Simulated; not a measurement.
The gradient vanishes at this geometry of FH5OSi2 (point group C1).

```xyz
9

Si    -1.3470     0.2845    -0.0143
Si     0.8222    -0.6071     0.1918
O      1.9146     0.1534    -0.7868
F     -1.3101     1.8456     0.3856
H     -1.8680     0.1995    -1.4044
H     -2.3054    -0.3956     0.8986
H      0.8078    -2.0280    -0.2395
H      1.2340    -0.5447     1.6243
H      2.0518     1.0925    -0.6553
```
Charge 0, spin multiplicity 1.

**Question.** A frequency calculation with PBE0/def2-TZVP, restricted follows. What does it show?

**Answer.** Minimum. Harmonic wavenumbers (cm⁻¹): 48, 119, 204, 217, 400, 431 (the lowest ones). Another start of this set ends 31.8 kcal/mol lower at this level (F[SiH2]O[SiH3]; C1).
